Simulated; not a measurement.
The numbers below are computed, except where a source is named.
Species: Ds. Configuration: [Rn] 5f12 6d9 7s1 7p2 (a chosen configuration; the ground configuration is not known). Code: a radial shooting solver on a logarithmic mesh with Libxc functionals. Model: Dirac Kohn-Sham, PBE, spin-unpolarised, spherical densities, point nucleus; open shells fill j = l - 1/2 first.

Normalised radial functions P(r) = r R(r) (large component), r in bohr:

r            5f7/2    6d3/2    7s1/2
0.0004582   0.0000   0.0000   0.0359
0.0007524   0.0000   0.0000   0.0460
0.001236    0.0000   0.0001   0.0571
0.002045    0.0000   0.0004   0.0669
0.003359    0.0000   0.0011   0.0699
0.005515    0.0000   0.0033   0.0572
0.009057    0.0003   0.0099   0.0176
0.01487     0.0018   0.0290  -0.0484
0.02462     0.0104   0.0778  -0.0989
0.04043     0.0494   0.1660  -0.0393
0.06639     0.1873   0.2273   0.1159
0.109       0.4996   0.0563   0.0543
0.179       0.7383  -0.2856  -0.1866
0.294       0.1516  -0.0394   0.1208
0.4866     -1.0517   0.4526   0.1013
0.7991     -1.1629  -0.2380  -0.3835
1.312      -0.4390  -0.8915   0.2812
2.155      -0.0596  -0.5782   0.7528
3.539      -0.0022  -0.1557   0.3873
5.858      0.0000  -0.0150   0.0633
9.619      0.0000  -0.0003   0.0024
15.8       0.0000  0.0000   0.0000

5f7/2: eigenvalue -70.085 eV, 1 radial node at r = 0.314 bohr, <r> = 0.743 bohr, 90 % of the charge inside 1.12 bohr. 6d3/2: eigenvalue -13.593 eV, 3 radial nodes at r = 0.118, 0.303, 0.712 bohr, <r> = 1.65 bohr, 90 % of the charge inside 2.47 bohr. 7s1/2: eigenvalue -11.225 eV, 6 radial nodes at r = 0.0105, 0.0461, 0.120, 0.259, 0.527, 1.13 bohr, <r> = 2.43 bohr, 90 % of the charge inside 3.54 bohr.

The calculation behind this needed 0.2 s (wall time) on one thread (processor not recorded).
